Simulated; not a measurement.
Results of a calculation; reference values are marked as such.
All-electron atom: At+ in [Xe] 4f14 5d9.5 6s2 6p4 7p0.5 (fractional occupations, a model configuration). Code: a radial shooting solver on a logarithmic mesh with Libxc functionals. Model: non-relativistic Kohn-Sham, revTPSS, spin-polarised, spherical densities, point nucleus; open shells are filled with parallel spins first (spin-orbit coupling, left out, can overturn this in heavy ions); meta-GGA in the generalised Kohn-Sham scheme; relativity is left out, which matters for an element this heavy.

X-ray form factor f0, the Fourier transform of the density (f0(0) = 84):

| sin(theta)/lambda (1/angstrom) | f0 (electrons) |
|---|---|
| 0.05 | 82.544 |
| 0.1 | 79.305 |
| 0.15 | 75.303 |
| 0.2 | 71.061 |
| 0.25 | 67.002 |
| 0.3 | 63.253 |
| 0.4 | 56.513 |
| 0.5 | 50.564 |
| 0.6 | 45.420 |
| 0.8 | 37.381 |
| 1 | 31.275 |
| 1.25 | 25.113 |
| 1.5 | 20.430 |
| 2 | 15.107 |

Run time: the run behind this took 0.3 s on one thread (processor not recorded).
